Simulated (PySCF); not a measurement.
HOZn, doublet, at a GFN2-xTB geometry (such geometries of metal compounds can be far from the true shape) (the spin is typed, not shown lowest); CASSCF(5,6)/def2-SVP (PySCF).

Starting point, a job that works:

Here is a job for PySCF.
```python
from pyscf import gto, scf, mcscf
import numpy

mol = gto.M(
    atom='''
Zn   -0.29765447   -0.16260980   -0.27204448
O     0.96788298    0.43974808    0.89192936
H     1.18657040    1.36030955    1.02589962
''',
    basis='def2-svp',
    spin=1,
    verbose=4,
)

mf = scf.ROHF(mol)
mf.kernel()
mc = mcscf.CASSCF(mf, 6, 5)
mc.fix_spin_(ss=0.75)
mc.kernel()
occ = numpy.linalg.eigvalsh(mc.fcisolver.make_rdm1(mc.ci, mc.ncas, mc.nelecas))[::-1]
ss = mc.fcisolver.spin_square(mc.ci, mc.ncas, mc.nelecas)[0]
print('natural occupations', occ.round(4), ' <S^2>', round(ss, 4))
```

It converges to -1852.97381 Eh.

Edit:
```diff
 mf.kernel()
-mc = mcscf.CASSCF(mf, 6, 5)
+mc = mcscf.CASSCF(mf, 6, 6)
 mc.fix_spin_(ss=0.75)
```

**Question.** What happens when this is run?

**Answer.** The active electrons leave an odd number for the core. The run stops with an error: `AssertionError`.

Edit:
```diff
 mf.kernel()
-mc = mcscf.CASSCF(mf, 6, 5)
+mc = mcscf.CASSCF(mf, 5, 6)
 mc.fix_spin_(ss=0.75)
```

**Question.** What happens when this is run?

**Answer.** The numbers of orbitals and electrons are swapped; PySCF takes orbitals first. The run stops with an error: `AssertionError`.
